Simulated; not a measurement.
The gradient vanishes at this geometry of [C3]−.

```xyz
3

C      0.8504    -0.0600     0.0000
C     -0.4774     0.7063     0.0000
C     -0.3730    -0.6462     0.0000
```
Charge -1, spin multiplicity 2.

**Question.** Minimum or saddle, according to B3LYP (VWN5)-D3(BJ)/def2-TZVPD, unrestricted as run?

**Answer.** Minimum. Harmonic wavenumbers (cm⁻¹): 778, 915, 1558. The finite-difference Hessian keeps the D3 coordination weights fixed. Another start of this set ends 60.5 kJ/mol lower at this level (a linear chain C–C–C; D∞h). At this point <S²> = 0.76. The multiplicity was held at 2; other spin states were not compared, and one may lie lower.
